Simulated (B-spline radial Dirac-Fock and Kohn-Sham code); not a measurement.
Radiative decay of the L2 hole in Pa³⁺

System: Pa³⁺, configuration [Rn] 5f2, inside a Watson sphere of charge -3 and radius 2 Å (a model of the Madelung potential; inside it an electron's potential energy is raised by 21.6 eV).

Calculated with a radial B-spline solver, using independent-particle radiative and Coulomb Auger rates from relativistic LDA hole-state orbitals, with Dirac-Fock energies.

```
 line  multipole  energy (eV)  width (meV)  share (%)
L2-M1         E1      14941.0         83.6       2.09
L2-M3         E2      16132.5         4.21      0.105
L2-M4         E1      16702.8         3070       76.6
L2-N1         E1      18921.4         22.8      0.568
L2-N3         E2      19301.2         1.26     0.0315
L2-N4         E1      19561.6          684       17.1
L2-N6         E2      19945.6         4.16      0.104
L2-O1         E1      20000.7         5.84      0.146
L2-O4         E1      20212.9          132       3.28
L2-P1         E1      20266.0         1.23     0.0307
```

The listed lines hold 100.0 % of the radiative rate. The radiative width is 4.01 eV in the length form and 4.11 eV in the velocity form; the two differ because the transition energies are not eigenvalue differences of the potential that gave the orbitals.
